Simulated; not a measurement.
AlH2(NCO) (CH2AlNO). Charge 0, multiplicity 1. Geometry r2SCAN-D4/def2-TZVP; atoms count from 1.

Cartesian coordinates in Å:
```
Al -1.188 0.169 0.302
H -2.181 -1.023 0.037
H -1.593 1.560 0.919
N 0.513 -0.072 -0.125
C 1.663 -0.237 -0.422
O 2.786 -0.397 -0.711
```

(1) Estimate the Mulliken populations from the PBE0/def2-TZVP orbitals of the program.

(2) And the Mayer bond orders between heavy atoms (over 0.3)?

Results:

(1) 
```tsv
atom	charge (e)
Al1	0.38
H2	-0.08
H3	-0.08
N4	-0.29
C5	0.31
O6	-0.24
```
Mulliken values depend strongly on the basis.

(2) Al1–N4 1.09 (1.77 Å); N4–C5 1.94 (1.20 Å); C5–O6 2.10 (1.17 Å).
